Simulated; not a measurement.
Reactions of `[CH3][Zn][SiH2]Cl`.

Calculated with an electronic-structure code (gas phase, PBE0-D4/def2-TZVP geometries, no zero-point term in ΔE). CCSD(T)/CBS adds triple-zeta CCSD(T) − MP2 to the extrapolated MP2 energy (def2 sets, frozen cores). This one scheme is used for every species. DFT in def2-TZVPP. B3LYP here is the variant with VWN-RPA as its local correlation; programs differ in this. Triplets are unrestricted, without spin–orbit coupling. For Br, Ge outer-core shells are correlated without core-valence functions, which leaves a few kJ/mol of doubt a bond. Scalar relativity is left out up to krypton. Each species was taken in one conformer, which may not be the lowest.

| reaction | HF/CBS(def2) (kcal/mol) | B3LYP-D4 (kcal/mol) | CCSD(T)/CBS(def2) (kcal/mol) |
| --- | --- | --- | --- |
| `[CH3][Zn][SiH2]Cl` + PH₃ → `[CH3][Zn][PH2]` + `[SiH3]Cl` | -8.8 | -6.9 | -8.3 |
| `[CH3][Zn][SiH2]Cl` + `O[SiH](Cl)Cl` → `Cl[SiH2]O[SiH](Cl)Cl` + `[CH3][ZnH]` | -27.3 | -23.2 | -22.4 |
| `[CH3][Zn][SiH2]Cl` + `CNC` → `[CH3][Zn][N](C)C` + `[SiH3]Cl` | 4.1 | 3.3 | 2.3 |
| `[CH3][Zn][SiH2]Cl` + `CCF` → `FCC[SiH2]Cl` + `[CH3][ZnH]` | 6.6 | 6.2 | 6.0 |
| `[CH3][Zn][SiH2]Cl` + `[SiH3]S` → `[SiH3]S[SiH2]Cl` + `[CH3][ZnH]` | -9.8 | -11.1 | -11.2 |
| `[CH3][Zn][SiH2]Cl` + `CC[NH][GeH3]` → `CC[N]([GeH3])[SiH2]Cl` + `[CH3][ZnH]` | -12.1 | -13.7 | -13.6 |
| `[CH3][Zn][SiH2]Cl` + HBr → `[CH3][Zn][Br]` + `[SiH3]Cl` | -42.6 | -32.8 | -34.8 |
| `[CH3][Zn][SiH2]Cl` + `F[SiH](F)S` → `F[SiH](F)S[SiH2]Cl` + `[CH3][ZnH]` | -9.2 | -10.5 | -10.2 |
| `[CH3][Zn][SiH2]Cl` + `C[Si](C)(C)O` → `[CH3][Zn][O][Si](C)(C)C` + `[SiH3]Cl` | -16.1 | -12.0 | -13.5 |
| `[CH3][Zn][SiH2]Cl` → `[CH2]` (triplet) + `Cl[SiH2][ZnH]` | 73.7 | 109.2 | 112.4 |

Largest T1 diagnostic: 0.014, for `[CH3][Zn][PH2]`.

Wall times of runs on species here (2 to 19 atoms): PBE0-D4/def2-TZVPP single point (23 runs), 0.5 to 9 s each on 2 to 4 threads, plus one NVIDIA H100 GPU for 3 of the runs; PBE0-D4/def2-TZVP vibrational analysis (18 runs), 1.9 s to 2.8 min each on 2 to 4 threads, plus one NVIDIA H100 GPU for 4 of the runs. They ran on various AMD EPYC and Arm Neoverse processors (where recorded). Some hosts and some GPUs were shared with other jobs. The program was a development build.
